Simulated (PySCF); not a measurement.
Input for PySCF:
```python
from pyscf import gto, scf, dft
import numpy

mol = gto.M(
    atom='''
C    -0.000324    0.003260   -0.307768
C     0.001231   -0.012387    1.169363
F    -0.008066    1.253823   -0.776566
F     1.081443   -0.608086   -0.797436
F    -1.075871   -0.620639   -0.795299
N     0.002429   -0.024446    2.307734
''',
    basis='d-aug-cc-pvdz',
    charge=0,
    spin=0,
    verbose=4,
)
print('smallest overlap eigenvalue', numpy.linalg.eigvalsh(mol.intor('int1e_ovlp'))[0])

mf = dft.RKS(mol)
mf.xc = 'lda,vwn'
mf = mf.density_fit(auxbasis='def2-universal-jkfit')
mf.kernel()
```

**Question.** What is the computed Mulliken (on the basis functions themselves) charges in atom order (DF-SVWN5/d-aug-cc-pVDZ in PySCF)?

**Answer.** C1 2.16, C2 -1.23, F3 -0.43, F4 -0.43, F5 -0.43, N6 0.36. With basis functions this diffuse, Mulliken charges depend strongly on the basis and are no guide to the real charge distribution.

**Question.** What dipole moment does DF-SVWN5/d-aug-cc-pVDZ give?

**Answer.** 1.28 D

**Question.** What is the computed nuclear repulsion energy (DF-SVWN5/d-aug-cc-pVDZ)?

**Answer.** 231.5901 Eh

**Question.** What is the computed number of basis functions (DF-SVWN5/d-aug-cc-pVDZ)?

**Answer.** 192

**Question.** Estimate the HOMO energy that DF-SVWN5/d-aug-cc-pVDZ returns for this input.

**Answer.** -9.86 eV
